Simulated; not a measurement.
Values are calculated unless marked as measured or tabulated.
Species: Gd2+. Configuration: [Xe] 4f7 5d1. Code: a radial shooting solver on a logarithmic mesh with Libxc functionals. Model: scalar-relativistic Kohn-Sham, PBE, spin-polarised, spherical densities, finite nucleus; open shells are filled with parallel spins first (spin-orbit coupling, left out, can overturn this in heavy ions); Fermi nuclear charge, rms radius 5.1569 fm.

Local quantities along the radius. ELF = 1/(1 + alpha^2) is the electron localisation function; alpha = (tau - tau_W)/tau_unif compares the Pauli kinetic energy density with that of the uniform gas (summed over spins); 4 pi r^2 rho is in e/bohr; -r V(r) is the screened charge that the Kohn-Sham potential of spin up presents (atomic units); s = |grad rho|/(2 (3 pi^2)^(1/3) rho^(4/3)) is the reduced gradient. tau is taken from the large components.

r (bohr)     ELF    alpha  4 pi r^2 rho  -r V(r)       s
0.0007843  0.999  0.02373         2.758    63.77  0.9591
0.001054   0.999  0.02397         4.499    63.67  0.8185
0.001406   0.999  0.02483         7.156    63.53  0.7171
0.001891   0.999  0.02661         11.35    63.35  0.6422
0.002542   0.999  0.02972         17.62    63.11  0.5915
0.003418   0.999  0.03495         26.56    62.78  0.5615
0.004559   0.998  0.04353         38.17    62.37  0.5502
0.006129   0.997  0.05914         52.67    61.80  0.5564
0.00824    0.992  0.08907         67.93    61.05  0.5816
0.01108    0.977   0.1523         80.31    60.09  0.6268
0.01478    0.920   0.2939         85.42    58.89  0.6848
0.01987    0.711   0.6375         82.05    57.34  0.7244
0.02671    0.397    1.232         75.90    55.39  0.6390
0.03562    0.344    1.380         79.22    53.08  0.4023
0.0479     0.574   0.8622         97.37    50.26  0.2801
0.06439    0.742   0.5892         113.1    46.88  0.3591
0.08658    0.621   0.7813         103.7    42.95  0.4840
0.1155     0.349    1.367         85.95    38.61  0.4054
0.1552     0.510   0.9797         93.17    33.84  0.2152
0.2087     0.743   0.5880         97.29    28.86  0.3593
0.2806     0.494    1.013         62.05    23.83  0.6065
0.3743     0.252    1.722         41.67    19.05  0.2851
0.5032     0.689   0.6719         49.81    14.54  0.2327
0.6766     0.658   0.7203         37.88    10.53  0.5073
0.9096     0.346    1.374         18.63    7.456  0.6257
1.213      0.460    1.083         11.76    5.401  0.4923
1.631      0.656   0.7244         7.267    4.007  0.7191
2.193      0.435    1.139         2.730    3.152   1.290
2.925      0.101    2.983        0.6529    2.693   2.291
3.933      0.017    7.685        0.1128    2.485   4.085
5.287      0.002    21.67       0.01397    2.357   9.110
7.108      0.000    119.7     0.0007352    2.165   30.28

On this mesh the ELF has minima near r = 0.031, 0.12, 0.37, 1.1 bohr, which separate the shells, and maxima near 0.064 (0.74), 0.21 (0.74), 0.58 (0.73), 1.6 (0.66).

Time and hardware: the run behind this needed 0.36 s (wall time) on one thread (processor not recorded).
